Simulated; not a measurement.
Sg5+, 101 electrons, occupied as [Rn] 5f14 6d1.

All-electron calculation, Dirac Kohn-Sham, Slater X-alpha with alpha = 0.74, spin-unpolarised, spherical densities, point nucleus; open shells fill j = l - 1/2 first. Program: a radial shooting solver on a logarithmic mesh with Libxc functionals.

Energy parts (eV):
| part | energy |
|---|---|
| total | -1111798.39 |
| kinetic | 1520588.43 |
| electron-nucleus | -3012596.87 |
| Hartree | 398274.70 |
| exchange | -18064.66 |

Orbitals (lengths in bohr, moments of r in powers of bohr; <r^-3> diverges for s and p1/2; r(max) is where P^2 peaks):
orbital,occ.,eigenvalue (eV),<r^-3>,<r^4>,r(max)
1s1/2,2,-166029.7,-,8.683e-08,0.006027
2s1/2,2,-32920.32,-,0.00001084,0.03827
2p1/2,2,-31862.44,-,5.895e-06,0.02591
2p3/2,4,-23857.17,59960,0.00001506,0.03692
3s1/2,2,-8716.903,-,0.0003880,0.1094
3p1/2,2,-8241.727,-,0.0003202,0.1003
3p3/2,4,-6328.747,15870,0.0006305,0.1218
3d3/2,4,-5632.122,2867,0.0003839,0.09245
3d5/2,6,-5284.319,2000,0.0004590,0.09785
4s1/2,2,-2445.365,-,0.007401,0.2424
4p1/2,2,-2223.929,-,0.007282,0.2373
4p3/2,4,-1690.451,4526,0.01314,0.2773
4d3/2,4,-1357.355,791.7,0.01273,0.2633
4d5/2,6,-1266.689,533.7,0.01476,0.2739
4f5/2,6,-827.5067,142.4,0.01274,0.2257
4f7/2,8,-801.4350,130.3,0.01366,0.2302
5s1/2,2,-635.3794,-,0.1130,0.4868
5p1/2,2,-540.9878,-,0.1274,0.4944
5p3/2,4,-394.6550,1232,0.2329,0.5718
5d3/2,4,-260.6769,189.6,0.3314,0.5972
5d5/2,6,-239.4795,124.9,0.3912,0.6203
6s1/2,2,-145.4892,-,2.305,0.9946
6p1/2,2,-114.7255,-,3.285,1.060
6p3/2,4,-88.0050,213.5,6.647,1.260
5f5/2,6,-86.5854,21.66,1.232,0.6951
5f7/2,8,-82.7861,19.33,1.375,0.7095
6d3/2,1,-53.3578,22.00,17.86,1.540
6d5/2,0,-50.9331,14.31,21.01,1.611

The highest occupied level is 6d3/2 at -53.358 eV. The density falls to 0.001 e/bohr^3 at r = 3.06 bohr. Summed over all electrons, <r^2> = 40.59 bohr^2, which gives a Langevin (diamagnetic) susceptibility term of -32.1 x 10^-6 cm^3/mol.

The run behind this took 0.21 s on one thread (processor not recorded).
